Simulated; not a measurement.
Ne VI, 5 electrons, occupied as [He] 2s1 2p1 3d1 (not the ground configuration). Calculated with a radial shooting solver on a logarithmic mesh with Libxc functionals: non-relativistic Kohn-Sham, SOGGA, spin-polarised, spherical densities, point nucleus; open shells are filled with parallel spins first.

X-ray form factor f0, the Fourier transform of the density (f0(0) = 5):

sin(theta)/lambda (1/angstrom)  f0 (electrons)
0.05                                     4.925
0.1                                      4.719
0.15                                     4.425
0.2                                      4.095
0.25                                     3.770
0.3                                      3.473
0.4                                      2.981
0.5                                      2.600
0.6                                      2.298
0.8                                      1.871
1                                        1.611
1.25                                     1.400
1.5                                      1.233
2                                        0.931

Cost: the run behind this took 0.08 s of wall time on one thread (processor not recorded).
